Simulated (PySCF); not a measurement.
How methods differ on the ionisation energy of Fm⁸²⁺

Fm⁸²⁺ [Ar] → Fm⁸³⁺ [Ne] 3s2 3p5 [3p1/2^2 3p3/2^3, M_J = 3/2], as a difference of total energies. Computed with PySCF 2.14 in an even-tempered Gaussian basis (17 s from 35 bohr⁻², ratio 2.4; 15 p from 45 bohr⁻², ratio 2.4; 4 d from 160 bohr⁻², ratio 2.6; 4 f from 240 bohr⁻², ratio 2.6), with the two-component X2C-1e Hamiltonian. Correlated levels: 1s2 frozen; the 50 highest virtual spinors dropped. "Screened" scales the spin-orbit matrix elements by Boettger's factors to mimic the two-electron term; Breit and QED terms are absent.

```json
{"method": "GHF (spin-free)", "ionisation energy (eV)": "12266.3"}
{"method": "GMP2 (spin-free)", "ionisation energy (eV)": "12267.5"}
{"method": "GHF (screened spin-orbit)", "ionisation energy (eV)": "11861.2"}
{"method": "GMP2 (screened spin-orbit)", "ionisation energy (eV)": "11862.4"}
```

Breit and QED terms and the two-electron picture change are absent.

The spin-free rows lack the spin-orbit shift.

For comparison: 11850 ± 170 eV (theoretical estimate listed by NIST; NIST Atomic Spectra Database, ionization energies).
